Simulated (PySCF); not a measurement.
# Ionisation energy of Pu⁶⁰⁺ by level of theory

Pu⁶⁰⁺ [Ar] 3d10 4s2 4p4 [4p1/2^2 4p3/2^2, M_J = 2] → Pu⁶¹⁺ [Ar] 3d10 4s2 4p3 [4p1/2^2 4p3/2^1, M_J = 3/2], as a difference of total energies. Computed with PySCF 2.14 in an uncontracted even-tempered set (16 s from 11 bohr⁻², ratio 2.8; 14 p from 14 bohr⁻², ratio 2.8; 8 d from 24 bohr⁻², ratio 2.8; 4 f from 59 bohr⁻², ratio 3), with the two-component X2C-1e Hamiltonian. Correlated levels: [Ne] frozen; the 78 highest virtual spinors dropped. "Screened" scales the spin-orbit matrix elements by Boettger's factors to mimic the two-electron term; Breit and QED terms are absent.

```
                    method  ionisation energy (eV)
           GHF (spin-free)                  4067.4
          GMP2 (spin-free)                  4068.9
 GHF (screened spin-orbit)                  3985.9
GMP2 (screened spin-orbit)                  3986.9
```

Breit and QED terms and the two-electron picture change are absent.

The spin-free rows relax to the high-spin LS determinant and lack the spin-orbit shift.

The labels give the starting determinants; with spin-orbit coupling the two ends relaxed to ⟨J²⟩ = 6.00, ⟨L²⟩ = 3.46, ⟨S²⟩ = 1.53 and ⟨J²⟩ = 3.75, ⟨L²⟩ = 2.75, ⟨S²⟩ = 1.59.

For comparison: 3993 ± 10 eV (theoretical estimate listed by NIST; NIST Atomic Spectra Database, ionization energies).
